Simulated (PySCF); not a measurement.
CH₃F₃SeSi.
SMILES: `FC(F)(F)[Se][SiH3]`

Computed with PBE0-D3(BJ)/def2-SVP geometry optimisation, gas phase (PySCF 2.14.0).

Masses are those of the commonest isotopes; rigid-rotor values at the optimised geometry. 

Problem. What are A, B and C (MHz)?

Solution. Ia = 179.84, Ib = 355.67, Ic = 442.37 u·Å²; 505379 MHz·u·Å²/I gives A = 2810, B = 1421, C = 1142 MHz.

Problem. What kind of rotor is it?

Solution. An asymmetric top. Ray's parameter κ = (2B − A − C)/(A − C) = -0.666; −1 is the prolate and +1 the oblate limit.

Problem. What does the inertial defect say?

Solution. Not planar: Δ = Ic − Ia − Ib = -93.14 u·Å². For a rigid frame Δ = −2 Σ m c², so Σ m c² = 46.57 u·Å² lies off the ab plane: 3.01 from hydrogen and 43.56 from heavier atoms. The atom farthest from that plane is 1.23 Å away.

Problem. Give the other two planar moments, Paa and Pbb, and the rms extents of the mass along the axes.

Solution. Paa = Σ m a² = (Ib + Ic − Ia)/2 = 309.10 and Pbb = Σ m b² = (Ia + Ic − Ib)/2 = 133.27 u·Å². With the mass M = 179.91 u, the rms extents √(P/M) along a, b and c are 1.31, 0.86, 0.51 Å.

Problem. List the rotational levels J(Ka,Kc) to J = 2 (MHz).

Solution. Above 0(0,0):
J = 1: 1(0,1) 2563, 1(1,1) 3953, 1(1,0) 4231
J = 2: 2(0,2) 7652, 2(1,2) 8801, 2(1,1) 9636, 2(2,1) 13804, 2(2,0) 13842
Those of J = 1 are B + C, A + C and A + B.

Problem. Predict some low-J microwave lines.

Solution. The dipole components are |μa| = 1.58 D, |μb| = 0.48 D, |μc| = 0.01 D. The squared components, which scale the intensities, stand as 1.00 : 0.09 : 0.00 (a : b : c). Some lines, for components of 0.1 D or more:

```json
{"type": "a", "branch": "Q", "J(Ka,Kc)": "2(1,1) ← 2(1,2)", "MHz": "835", "lower level (cm⁻¹)": "0.294"}
{"type": "a", "branch": "R", "J(Ka,Kc)": "1(0,1) ← 0(0,0)", "MHz": "2563", "lower level (cm⁻¹)": "0.000"}
{"type": "b", "branch": "R", "J(Ka,Kc)": "2(0,2) ← 1(1,1)", "MHz": "3700", "lower level (cm⁻¹)": "0.132"}
{"type": "b", "branch": "R", "J(Ka,Kc)": "1(1,1) ← 0(0,0)", "MHz": "3953", "lower level (cm⁻¹)": "0.000"}
{"type": "b", "branch": "R", "J(Ka,Kc)": "3(0,3) ← 2(1,2)", "MHz": "6395", "lower level (cm⁻¹)": "0.294"}
{"type": "b", "branch": "Q", "J(Ka,Kc)": "5(3,2) ← 5(2,3)", "MHz": "6898", "lower level (cm⁻¹)": "1.521"}
{"type": "a", "branch": "R", "J(Ka,Kc)": "3(1,2) ← 2(1,1)", "MHz": "8082", "lower level (cm⁻¹)": "0.321"}
{"type": "b", "branch": "R", "J(Ka,Kc)": "2(2,1) ← 1(1,0)", "MHz": "9573", "lower level (cm⁻¹)": "0.141"}
{"type": "b", "branch": "R", "J(Ka,Kc)": "2(2,0) ← 1(1,1)", "MHz": "9889", "lower level (cm⁻¹)": "0.132"}
{"type": "b", "branch": "Q", "J(Ka,Kc)": "4(4,0) ← 4(3,1)", "MHz": "10617", "lower level (cm⁻¹)": "1.318"}
{"type": "b", "branch": "R", "J(Ka,Kc)": "5(1,5) ← 4(0,4)", "MHz": "12559", "lower level (cm⁻¹)": "0.837"}
{"type": "a", "branch": "R", "J(Ka,Kc)": "5(4,2) ← 4(4,1)", "MHz": "12901", "lower level (cm⁻¹)": "1.672"}
{"type": "b", "branch": "R", "J(Ka,Kc)": "3(3,1) ← 2(2,0)", "MHz": "15317", "lower level (cm⁻¹)": "0.462"}
{"type": "b", "branch": "R", "J(Ka,Kc)": "5(5,1) ← 4(4,0)", "MHz": "26579", "lower level (cm⁻¹)": "1.672"}
{"type": "b", "branch": "R", "J(Ka,Kc)": "5(5,0) ← 4(4,1)", "MHz": "26579", "lower level (cm⁻¹)": "1.672"}
```

Stationary, but not proved a minimum. These are rigid-rotor constants of the computed structure; measured ground-state constants (B0) also hold zero-point vibration. A rigid rotor knows nothing of internal rotation, which can split or shift real lines.

The values belong to the conformer `[F:1][C:2]([F:3])([F:4])[Se:5][SiH3:6]`: F1–C2–Se5–Si6 64°.

Run time: the PBE0-D3(BJ)/def2-SVP geometry optimisation behind this (9 atoms in its input) took 35 s on one thread of Arm Neoverse V1, with a peak memory of 0.51 GiB. The host was shared with other jobs, which can slow a run.
